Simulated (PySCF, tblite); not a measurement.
Isomers of C5H7ClF2O2, one GFN2-xTB conformer each. Single-point energies are computed at PBE0/pcSseg-1 (PySCF, gas phase, no added dispersion term), electronic only.

Question: Rank them by PBE0/pcSseg-1 energy, lowest first (kcal/mol).
A. `[CH3:1][C@@H:2]([Cl:3])[C@H:4]([C:5](=[O:6])[OH:7])[CH:8]([F:9])[F:10]` with C1–C2–C4–C5 -71°, C2–C4–C5–O6 -94°, C4–C5–O7–H 180°, C2–C4–C8–F9 -171°
B. `[F:1][C:2]([F:3])([Cl:4])[CH:5]1[O:6][CH2:7][CH2:8][CH2:9][O:10]1` with F1–C2–C5–O6 -62°, C2–C5–O6–C7 -82°, C5–O6–C7–C8 -50°, O6–C7–C8–C9 54°, C7–C8–C9–O10 -56°
C. `[CH3:1][O:2][CH2:3][C:4](=[O:5])[C@@H:6]([F:7])[C@@H:8]([F:9])[Cl:10]` with C1–O2–C3–C4 -171°, O2–C3–C4–O5 -138°, C3–C4–C6–F7 36°, C4–C6–C8–F9 160°

Answer: A (0.0), B (30.0), C (45.6).

As drawn, the lowest has an O–H bond, a C(=O)–O unit and two fluorines on one carbon, which the highest lacks. GFN2-xTB itself gives, in the same order: 0.0, 10.2, 38.3. Both levels put the same isomer lowest; measured from each level's own lowest isomer, the values differ by up to 19.8 kcal/mol (FC(F)(Cl)C1OCCCO1: 10.2 against 30.0).

Q: Which frontier levels, dipoles and rotational constants go with these structures?

A: 
| SMILES | HOMO (eV, PBE0/pcSseg-1) | LUMO (eV) | dipole (D) | A, B, C (MHz) |
| --- | --- | --- | --- | --- |
| C[C@@H](Cl)[C@H](C(=O)O)C(F)F | -8.49 | -0.34 | 3.39 | 1252, 979.5, 766.2 |
| FC(F)(Cl)C1OCCCO1 | -8.10 | 0.65 | 2.98 | 1985, 927.1, 787.1 |
| COCC(=O)[C@@H](F)[C@@H](F)Cl | -8.07 | -1.51 | 3.48 | 2038, 614.1, 571.0 |

Q: What happens when harmonic zero-point energies from GFN2-xTB frequencies are added?

A: 
```tsv
SMILES	ZPE (kcal/mol)	electronic (kcal/mol)	with ZPE (kcal/mol)
C[C@@H](Cl)[C@H](C(=O)O)C(F)F	74.3	0.0	0.0
FC(F)(Cl)C1OCCCO1	75.7	30.0	31.4
COCC(=O)[C@@H](F)[C@@H](F)Cl	72.8	45.6	44.1
```

The zero-point energies span 2.9 kcal/mol. The order is unchanged.

Wall-clock times with 17 atoms in the input, where recorded: PBE0/pcSseg-1 NMR shielding in PySCF (3 runs), 38 to 54 s each. They ran on one thread of Arm Neoverse V1 or Arm Neoverse V2 (where recorded). The times give a sense of scale. Some hosts were shared, so the times are rough.
